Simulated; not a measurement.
The numbers below are computed, except where a source is named.
Neutral tennessine, 117 electrons, occupied as [Rn] 5f13 6d10 7s2 7p6 (a chosen configuration; the ground configuration is not known). Code: a radial shooting solver on a logarithmic mesh with Libxc functionals. Model: non-relativistic Kohn-Sham, LDA (Slater exchange, Perdew-Wang correlation), spin-polarised, spherical densities, point nucleus; open shells are filled with parallel spins first (spin-orbit coupling, left out, can overturn this in heavy ions); relativity is left out, which matters for an element this heavy.

X-ray form factor f0, the Fourier transform of the density (f0(0) = 117):

| sin(theta)/lambda (1/angstrom) | f0 (electrons) |
|---|---|
| 0.05 | 115.092 |
| 0.1 | 110.280 |
| 0.15 | 104.335 |
| 0.2 | 98.472 |
| 0.25 | 93.067 |
| 0.3 | 88.076 |
| 0.4 | 78.980 |
| 0.5 | 70.999 |
| 0.6 | 64.242 |
| 0.8 | 53.752 |
| 1 | 45.736 |
| 1.25 | 38.093 |
| 1.5 | 32.648 |
| 2 | 25.021 |

Run time: the calculation behind this took 0.28 s of wall time on one thread of Intel Xeon Platinum 8375C. The host was shared with other jobs, which can slow a run.
